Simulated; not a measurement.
The same hydrogenolysis along the group B, Al, In.

Gas-phase electronic energies from the program, PBE0-D4/def2-TZVP geometries. CCSD(T)/CBS adds triple-zeta CCSD(T) − MP2 to the extrapolated MP2 energy (def2 sets, frozen cores). This one scheme is used for every species. Functionals use def2-TZVPP. Elements past krypton have def2 core potentials. For In outer-core shells are correlated without core-valence functions, which leaves a few kJ/mol of doubt a bond. Each species was taken in one conformer, which may not be the lowest.

```csv
reaction,PBE0-D4 (kcal/mol),HF/CBS(def2) (kcal/mol)
`CB(N)Cl` + H₂ → `CBCl` + NH₃,26.6,22.3
`[CH3][Al]([NH2])[Cl]` + H₂ → `[CH3][AlH][Cl]` + NH₃,17.7,15.2
`[CH3][In]([NH2])[Cl]` + H₂ → `[CH3][InH][Cl]` + NH₃,-3.3,-6.7
```

Q: Give the CCSD(T)/CBS values in the same order. (Estimate.)

A: the program gave: 26.2, 19.1, -0.2 kcal/mol.

Largest T1 diagnostic: 0.013, for `[CH3][In]([NH2])[Cl]`.

Wall-clock times of runs on species here: PBE0-D4/def2-TZVP vibrational analysis (8 runs), 0.15 s to 2.3 min each. They ran on 2 to 4 threads of AMD EPYC 7R13 (where recorded). Some shared hosts; development build.
